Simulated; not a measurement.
**One elementary step**

Start structure (ZnH2ClF, singlet), relaxed at PBE0-D4/def2-TZVP:

```csv
atom,x (Å),y (Å),z (Å)
Zn1,-0.5596,-0.6890,-0.4083
H2,0.1882,-1.6416,0.5298
Cl3,-1.7486,0.3568,-1.8019
H4,1.3343,0.7856,1.1532
F5,0.7858,1.1881,0.5272
```

The step: ZnHCl ([Cl][ZnH]) + HF → ZnClF + H₂; bonds formed: Zn1–F5, H2–H4; bonds broken: Zn1–H2, H4–F5. Basis: def2-TZVPP and def2-QZVPP; cores frozen in the correlated methods. The 3s and 3p shells of Cu and Zn are frozen; filled d shells are correlated. Extrapolation: Hartree–Fock as exp(−7.88 √X), correlation as X^−2.97. Energies below are by CCSD(T) at an estimated basis limit (MP2 extrapolated from triple and quadruple zeta, plus CCSD(T) − MP2 in triple zeta).

What are the electronic barrier and the energy of the step, from the start structure to the end structure? (Judge from chemistry; the value comes from the calculation.)

The calculation gives: Barrier 0.741 eV; step energy -0.339 eV (downhill); reverse barrier, their difference, 1.080 eV. Barrier and step energy count from the start structure, the reverse barrier from the end structure.

The saddle point: One imaginary mode of 1012i cm⁻¹.
```
  pair  start (Å)  saddle (Å)  end (Å)
Zn1–F5       2.49        1.98     1.75
 H2–H4       2.76        0.99     0.75
Zn1–H2       1.53        1.76     2.55
 H4–F5       0.92        1.23     2.67
```

Zero-point energy (harmonic, PBE0-D4): ZPE is 0.503 eV at the start and 0.434 eV at the saddle, so the barrier goes from 0.741 to 0.673 eV.

The T1 diagnostic stays at or below 0.016.

Labels in which every atom is bracketed show which atoms are joined, not bond orders.

For scale, one of the runs: CCSD(T)/def2-TZVPP, 165 basis functions (an equivalent command: `dft run in.yaml --threads 4`). Time: 19 s of wall clock on 4 CPU threads; the host was shared. Peak host memory: 1.3 GiB.
